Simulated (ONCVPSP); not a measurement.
**Pseudopotential generation for uranium (U): ONCV, PBEsol, fully relativistic.**

ONCVPSP 4.0.1 input, shortened (lines: element, Z, core and valence counts, functional; n l f; lmax; l rc ep ncon nbas qcut; lloc lpopt rc5 dvloc0; l nproj debl; icmod fcfact rcfact), PBEsol, fully relativistic:

```
  U 92.00   15    2  -116133      upf
    1    0    2.00
    2    0    2.00
    2    1    6.00
    3    0    2.00
    3    1    6.00
    3    2   10.00
    4    0    2.00
    4    1    6.00
    4    2   10.00
    4    3   14.00
    5    0    2.00
    5    1    6.00
    5    2   10.00
    6    0    2.00
    6    1    6.00
    5    3    3.00
    6    2    1.00
    3
    0    2.30    0.37    4    7    2.30
    1    2.75    0.41    3    8    2.90
    2    2.95    0.00    5    8    3.20
    3    1.70    0.00    5    9   11.00
    4    5    1.40    1.00
    0    2    3.80
    1    2    2.80
    2    2    1.20
    3    2    1.30
    0    0.00    0.00
```

Open shells are filled in proportion to 2j + 1.

All-electron outer shells of the reference configuration (PBEsol, scalar-relativistic, ld1.x):

| shell | level (eV) | outermost node (bohr) | outermost maximum (bohr) |
| --- | --- | --- | --- |
| 5f | -16.36 | 0.44 | 1.05 |
| 7s | -14.82 | 1.73 | 3.17 |
| 6d | -14.16 | 1.07 | 2.29 |
| 7p | -9.96 | 2.15 | 4.12 |

(1) Does the generator finish with these settings?

## Answers

(1) No. ONCVPSP 4.0.1 stopped with "optimize: ERROR ps0norm > uunorm, code will stop": the continuity conditions at rc already need more norm inside rc than the all-electron wave has, so norm conservation cannot be met. It happened in the s channel.

Timing: the ONCVPSP run behind this lasted 0.49 s of wall time on one thread (processor not recorded).
